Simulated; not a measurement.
Values are calculated unless marked as measured or tabulated.
Rn LXXVI, configuration [Ne] 3s1 (the NIST ground configuration). Code: a radial shooting solver on a logarithmic mesh with Libxc functionals. Model: Dirac Kohn-Sham, PBE, spin-unpolarised, spherical densities, point nucleus.

Radial electron density D(r) = 4 pi r^2 rho(r):

```
   r/bohr * D(r) (the largest magnitude, 135, reaches the edge; | marks zero)
  0.00169 |            *
  0.00189 |              *
 0.002097 |                *
 0.002327 |                  *
 0.002603 |                     *
 0.002888 |                       *
 0.003205 |                          *
 0.003585 |                             *
 0.003977 |                                *
 0.004413 |                                   *
 0.004936 |                                       *
 0.005477 |                                         *
 0.006078 |                                            *
 0.006798 |                                              *
 0.007543 |                                                *
  0.00837 |                                                 *
 0.009362 |                                                  *
  0.01039 |                                                  *
  0.01153 |                                                 *
  0.01289 |                                               *
  0.01431 |                                              *
  0.01587 |                                            *
  0.01775 |                                          *
   0.0197 |                                        *
  0.02186 |                                        *
  0.02445 |                                        *
  0.02713 |                                          *
   0.0301 |                                             *
  0.03367 |                                                *
  0.03736 |                                                   *
  0.04146 |                                                     *
  0.04637 |                                                      *
  0.05145 |                                                    *
  0.05709 |                                                 *
  0.06386 |                                          *
  0.07085 |                                   *
  0.07862 |                           *
  0.08794 |                   *
  0.09758 |              *
   0.1083 |         *
   0.1211 |      *
   0.1344 |     *
   0.1491 |   *
   0.1668 |  *
   0.1851 | *
   0.2053 | *
   0.2297 |*
   0.2548 *
   0.2828 *
   0.3163 *
   0.3509 *
   0.3894 *
   0.4356 *
   0.4833 *
```

D(r) has 2 maxima, at r = 0.00959, 0.0453 bohr, and minima at 0.0219 bohr, inside which lie 2.14 electrons.

Timing: the calculation behind this needed 0.04 s (wall time) on one thread (processor not recorded).
